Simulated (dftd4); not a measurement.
The dftd4 input:
```
$ dftd4 mol.xyz --func tpss --charge 0 --json dftd4.json --noedisp --property

# file mol.xyz
11

O      0.82789346     1.23179624     0.36035721
C      0.28479060     0.17548767     0.04107469
C      0.94444449    -1.00447552    -0.38586818
C      2.30150257    -0.89639379    -0.42666776
O      3.00283525     0.10472525    -0.13516509
C     -1.25906103     0.06198459     0.09139805
F     -1.63968948    -0.90302803     0.93919210
F     -1.75514222    -0.25781263    -1.11120989
F     -1.83737272     1.19220159     0.47950405
H      0.40015599    -1.89020288    -0.64832010
H      2.41379458     0.89616470     0.15978629
```

Q: What is the computed partial charges in atom order (dftd4 with D4 for tpss)?

A: O1 -0.35, C2 0.21, C3 -0.02, C4 0.13, O5 -0.33, C6 0.32, F7 -0.16, F8 -0.16, F9 -0.12, H10 0.17, H11 0.33

Q: What is the computed dispersion energy (D4 for tpss)?

A: -8.20 kcal/mol
